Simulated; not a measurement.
Reactions of ClF$_{2}$GeH (`[F][GeH]([F])[Cl]`).

Isolated molecules relaxed with PBE0-D4/def2-TZVP; ΔE leaves out vibrations. CCSD(T)/CBS is the MP2 limit (def2-TZVPP, def2-QZVPP) plus CCSD(T) − MP2 in def2-TZVPP, frozen cores. This one scheme is used for every species. Open shells (•) are unrestricted, without spin–orbit coupling. Elements past krypton have def2 core potentials. For Ga, Ge, I, In, Te outer-core shells are correlated without core-valence functions, which leaves a few kJ/mol of doubt a bond. Scalar relativity is left out up to krypton. Each species was taken in one conformer, which may not be the lowest.

```csv
reaction,MP2/CBS(def2) (eV),CCSD(T)/CBS(def2) (eV)
`[F][GeH]([F])[Cl]` + `C=NCF` → `C=[N][GeH]([F])[Cl]` + `FCF`,0.79,0.78
`[F][GeH]([F])[Cl]` + `CCOB(C)F` → `[CH3][GeH]([F])[Cl]` + `CCOB(F)F`,-0.74,-0.73
`[F][GeH]([F])[Cl]` + `O[SiH3]` → `[F][GeH]([F])[O][SiH3]` + HCl,0.12,0.09
`[F][GeH]([F])[Cl]` + `C=C[CH2][GaH2]` → `C=C[CH2][GeH]([F])[F]` + `[Cl][GaH2]`,-0.58,-0.64
`[F][GeH]([F])[Cl]` + `[CH3][In]([F])[C]#N` → `N#[C][GeH]([F])[Cl]` + `[CH3][In]([F])[F]`,0.33,0.34
`[F][GeH]([F])[Cl]` → `[F][Ge][F]` + HCl,1.16,1.06
`[F][GeH]([F])[Cl]` + `F[C](F)F`• → `[F][Ge]([F])[Cl]`• + `FC(F)F`,-1.01,-0.96
`[F][GeH]([F])[Cl]` + `C[SiH2][TeH]` → `[F][GeH2][F]` + `ClC[SiH2][TeH]`,1.56,1.53
`[F][GeH]([F])[Cl]` + `N=C=O` → `O=C=[N][GeH]([F])[Cl]` + H–F,0.06,0.11
`[F][GeH]([F])[Cl]` + `CC1=C(I)C1` → `[F][GeH]([Cl])[I]` + `CC1=C(F)C1`,0.61,0.52
```

Largest T1 diagnostic: 0.018, for `N=C=O`.

Wall times of runs on species here (2 to 14 atoms): PBE0-D4/def2-TZVPP single point (29 runs), 0.15 to 6 s each on 2 to 4 threads, plus one NVIDIA H100 GPU for 2 of the runs; PBE0-D4/def2-TZVP vibrational analysis (26 runs), 1.2 s to 4.8 min each on 2 to 4 threads, plus one NVIDIA H100 GPU for one of the runs. They ran on various AMD EPYC, Arm Neoverse and Intel Xeon processors (where recorded). Some hosts and some GPUs were shared, and the program was a development build.
